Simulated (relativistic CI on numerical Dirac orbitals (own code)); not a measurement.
Calculated at this level of theory: Dirac-Coulomb-Breit CI, KLI orbitals optimised for each configuration, QED by a radiative potential, unscaled Slater integrals (own radial code, finite nucleus).

The strongest absorption lines from the ground level of an ion, among the configurations computed and to levels below about 367 eV (vacuum wavelength in Å, gf): 33.883 (1.6), 46.227 (5.5), 46.263 (2.6), 46.580 (3.4), 52.436 (8.6), 52.552 (14), 52.564 (19), 52.825 (18).

**Question.** Which ion is it?
A. Mt XXXIII
B. Cn XXXVI
C. Sg XXVIII
D. Sg XXX

**Answer.** D. Sg XXX has 77 electrons and the ground level 5s2.5p6.5d9 2D_5/2; the strongest line goes to 5s2.5p6.5d8.5f 2F°_7/2. The pattern of lines fixes the number of electrons, and along that sequence the line energies rise steadily with the charge (about as its square where n changes within one kind of shell, about linearly where n is kept but much faster in heavy ions where fine structure, which grows about as Z⁴, sets the gap, and irregularly where shells cross), which fixes Z. Configurations outside the model, such as inner-shell arrays, can give stronger lines. At this charge energies of transitions that change n are usually good to better than 1 %, and those within a shell (Δn = 0) to a few per cent.

LS names give the leading component of a level, which can be under half, so a name can repeat, a term be missing and a line seem to break the LS rules.

Time and hardware: the calculation behind this needed 4.4 s of wall time on one thread of Arm Neoverse N1. The host was shared with other jobs, which can slow a run.
